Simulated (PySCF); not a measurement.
**One molecule, a ladder of functionals, a line**

Molecule: `InChI=1S/CH7GeN/c1-2-3/h2-3H2,1H3`.

Bonds (- single, = double, # triple, : aromatic): C1-Ge2 1.946 Å, Ge2-N3 1.843 Å. C1 carries H4, H5, H6; Ge2 carries H7, H8; N3 carries H9, H10.

GIAO shieldings (ppm, equivalent atoms averaged) in PySCF 2.14.0 with density-fitted response routines on the PBE0-D3(BJ)/def2-SVP geometry, basis pcSseg-2, gas phase, non-relativistic:

| functional | exact exchange (%) | σ(Ge2) | σ(N3) |
| --- | --- | --- | --- |
| BLYP | 0 | 1307.8 | 245.5 |
| BP86 | 0 | 1324.0 | 250.3 |
| PBE | 0 | 1334.0 | 251.1 |
| PBE0 | 25 | 1398.2 | 258.4 |
| mPW1PW91 | 25 | 1391.8 | 257.5 |
| BHandHLYP | 50 | 1436.2 | 259.8 |
| HF | 100 | 1554.9 | 269.3 |

Question: Fit each shielding as a line in the percentage of exact exchange.

Answer: σ(Ge2) = 1326.4 + 2.31 x (rms 10.0 ppm); σ(N3) = 250.2 + 0.20 x (rms 2.4 ppm). The functionals also differ in their semilocal parts, which the line can't hold; Hartree–Fock has no correlation at all.

Question: What does the line predict for B3LYP (20 %), and what does the run give?

Answer: σ(Ge2): 1372.6 predicted, 1360.5 computed; σ(N3): 254.2 predicted, 252.2 computed ppm.

Run times: 8 timed runs behind this (inputs of 10 atoms) needed 10 to 25 s of wall time each (median 18 s), on one thread of Arm Neoverse V2. Of these: HF/pcSseg-2 NMR shielding, 10 s; mPW1PW91/pcSseg-2 NMR shielding, 17 s; BP86/pcSseg-2 NMR shielding, 24 s; PBE/pcSseg-2 NMR shielding, 25 s. Each time covers all that its run computed. The hosts were shared with other jobs.
